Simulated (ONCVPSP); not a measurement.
LDA (Perdew-Zunger) ONCV dataset for thorium (Th), fully relativistic all-electron reference.

```json
{
 "Element": "Th (Z = 90)",
 "Generator": "ONCVPSP 4.0.1",
 "Type": "optimised norm-conserving Vanderbilt (ONCV)",
 "Functional": "LDA (Perdew-Zunger)",
 "Relativity": "fully relativistic",
 "Frozen core": "[Xe] 4f14 5d10",
 "Valence charge": "12",
 "Reference configuration": "6s2 6p6 6d2 7s2",
 "Partial waves": "6s+7s: rc 2.65 bohr, ncon 4, nbas 8, qcut 3.8 1/bohr, 2 projectors; 6p: rc 2.95 bohr, ncon 4, nbas 8, qcut 4.2 1/bohr, 3 projectors, debl 2.2 Ha; 6d: rc 4.00 bohr, ncon 3, nbas 7, qcut 3.8 1/bohr, 2 projectors, debl 1.1 Ha; f scattering state at 0.07 Ha: rc 3.10 bohr, ncon 3, nbas 7, qcut 4.2 1/bohr, 2 projectors, debl 2.3 Ha",
 "Local potential": "polynomial inside 2.40 bohr (lpopt 1, dvloc0 0 Ha)",
 "Core correction": "none"
}
```

Open shells are filled in proportion to 2j + 1.

In the f channel the program set the typed energies aside and used -0.131, 2.169 Ha (j = l + 1/2; the other j can differ).

All-electron outer shells of the reference configuration (LDA (Perdew-Zunger), scalar-relativistic, ld1.x):

| shell | level (eV) | outermost node (bohr) | outermost maximum (bohr) |
| --- | --- | --- | --- |
| 6s | -46.16 | 0.81 | 1.40 |
| 6p | -23.48 | 0.92 | 1.67 |
| 7s | -4.57 | 1.82 | 3.49 |
| 6d | -3.21 | 1.13 | 2.43 |

**Question.** Estimate the cutoffs (Ha) at which the residual kinetic energy of the hardest occupied pseudo-wave falls to 1 and 0.1 mHa per electron.

**Answer.** 5.7 Ha and 8.8 Ha. The cutoffs count occupied waves only; projector 2 of the f channel, the hardest unoccupied one, needs 40 Ha at the loose tolerance.

**Question.** What does a ghost test show?

**Answer.** No bound ghost flagged; GHOST(+) flagged for d3/2 at 208.3 eV.

**Question.** Tests: 6s2 6p6 6d2 7s1; 6s2 6p6 6d2 7s0; 6s2 6p6 6d1 7s0; 6s2 6p6 6d3 7s1. Which has the largest error in its energy relative to the reference configuration, and how large is it?

**Answer.** 6s2 6p6 6d2 7s0, with -10 meV (all-electron minus pseudo) on +19.56 eV.

Cost: the ONCVPSP run behind this took 11 s of wall time on one thread (processor not recorded).
